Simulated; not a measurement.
Geometry optimisation, DFT PBE, scalar-relativistic, plane waves, PAW.

Input:

```yaml
crystal:
  lattice:
    - [0.0, 5.43, 5.43]
    - [5.43, 0.0, 5.43]
    - [5.43, 5.43, 0.0]
  atoms:
    - { symbol: Si, position: [0.0, 0.0, 0.0] }
    - { symbol: Si, position: [0.125, 0.125, 0.125] }
    - { symbol: Si, position: [0.0, 0.0, 0.5] }
    - { symbol: Si, position: [0.125, 0.125, 0.625] }
    - { symbol: Si, position: [0.0, 0.5, 0.0] }
    - { symbol: Si, position: [0.125, 0.625, 0.125] }
    - { symbol: Si, position: [0.0, 0.5, 0.5] }
    - { symbol: Si, position: [0.125, 0.625, 0.625] }
    - { symbol: Si, position: [0.5, 0.0, 0.0] }
    - { symbol: Si, position: [0.625, 0.125, 0.125] }
    - { symbol: Si, position: [0.5, 0.0, 0.5] }
    - { symbol: Si, position: [0.625, 0.125, 0.625] }
    - { symbol: Si, position: [0.5, 0.5, 0.0] }
    - { symbol: Si, position: [0.625, 0.625, 0.125] }
    - { symbol: Si, position: [0.5, 0.5, 0.5] }
    - { symbol: Si, position: [0.625, 0.625, 0.625] }
    - { symbol: P, position: [0.88611266, 0.35974964, 0.36908175], spin: 1.0 }
magnetization:
  spin_polarized: true
basis:
  ecutwfc: 420.0
kpoints:
  mp_grid: { grid: [2, 2, 2] }
hamiltonian:
  xc: pbe
  pseudopotentials: { kind: paw, paw: { folder: soft_1 } }
scf:
  occupations: { method: gaussian, width: 0.02 }
  lower_state_search: "off"
relax:
  f_tol: 0.03
  max_steps: 60
  adjacent_minimum: "off"
```

Launched with:

```bash
$ dft run input.yaml --threads 2 --pin off --max-ram 5120MiB --backend cpu --events-out ev --progress --plain --runs-dir out
```

Question: Where does it end, and by what steps?

Answer: It converged. The force dipped under the threshold on the way, but the program's further checks kept it going. Limits of this set-up: coarse k mesh. After 9 steps the energy has fallen by 0.149 eV; P17 moved furthest, 0.08 Å.

| step | energy less start (eV) | largest force component (eV/Å) | accepted |
| --- | --- | --- | --- |
| 0 | 0.0000 | 0.960 | yes |
| 1 | -0.1297 | 0.371 | yes |
| 2 | -0.1145 | 0.436 | no |
| 3 | -0.1467 | 0.064 | yes |
| 4 | -0.1473 | 0.054 | yes |
| 5 | -0.1457 | 0.053 | no |
| 6 | -0.1486 | 0.043 | yes |
| 7 | -0.1463 | 0.088 | no |
| 8 | -0.1492 | 0.005 | yes |
| 9 | -0.1492 | 0.003 | yes |

```xyz
17
Lattice="0.0000 5.4300 5.4300 5.4300 0.0000 5.4300 5.4300 5.4300 0.0000" Properties=species:S:1:pos:R:3
Si 0.007 -0.012 -0.007
Si 1.302 1.351 1.365
Si 2.690 2.734 -0.019
Si 4.074 4.123 1.364
Si 2.696 -0.014 2.729
Si 4.071 1.354 4.103
Si 5.438 2.728 2.728
Si 6.781 4.073 4.073
Si 0.007 2.722 2.727
Si 1.355 4.071 4.074
Si 2.704 5.419 2.726
Si 4.074 6.782 4.023
Si 2.704 2.721 5.424
Si 4.071 4.043 6.791
Si 5.438 5.417 5.417
Si 6.813 6.784 6.791
P 4.034 6.820 6.756
```

Time of the run: 69 s on 2 threads of Intel(R) Xeon(R) Platinum 8488C (Sapphire Rapids), with other jobs on the host, peak memory 0.75 GiB.
